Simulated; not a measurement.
Task: Ionisation of neutral bohrium, [Rn] 5f14 6d5 7s2, to [Rn] 5f14 6d4 7s2 as the strength of local exchange is varied. Method: Dirac Kohn-Sham, Slater X-alpha exchange (alpha = 2/3 is LDA exchange), no correlation, spin-unpolarised, spherical densities, finite nucleus; open shells fill j = l - 1/2 first; Fermi nuclear charge, rms radius 5.97 fm (estimated from 0.836 A^(1/3) + 0.57 fm); computed with a radial shooting solver on a logarithmic mesh with Libxc functionals.

| alpha | E(Bh) (hartree) | exchange (hartree) | IE (eV) | -e of the level emptied (eV) | <r> of it (bohr) |
|---|---|---|---|---|---|
| 0.667 | -41761.3395 | -609.0240 | 6.517 | 2.550 (6d5/2) | 2.400 |
| 0.809 | -41891.2090 | -741.0995 | 8.045 | 3.834 (6d5/2) | 2.274 |
| 0.993 | -42060.1216 | -913.4970 | 10.222 | 5.726 (6d5/2) | 2.144 |
| 1.028 | -42092.3322 | -946.4505 | 10.660 | 6.113 (6d5/2) | 2.122 |
| 1.041 | -42104.3027 | -958.7035 | 10.825 | 6.259 (6d5/2) | 2.115 |
| ? | -42004.0445 | -856.1864 | 9.476 | 5.071 (6d5/2) | 2.184 |

Which alpha was used in the last row?

Result: alpha = 0.932. NIST Atomic Spectra Database: 7.7 +/- 0.5 eV (semi-empirical). The Delta-SCF value meets it near alpha = 0.78. Spin polarisation and multiplet splitting are left out, so open shells lie too high by an amount that depends on their filling.

Beside tabulated values, note that spin-unpolarised runs miss the spin-polarisation part of the exchange energy of open shells.

Cost: 12 timed runs behind this took 0.19 to 0.22 s of wall time each (median 0.2 s), on one thread (processor not recorded).
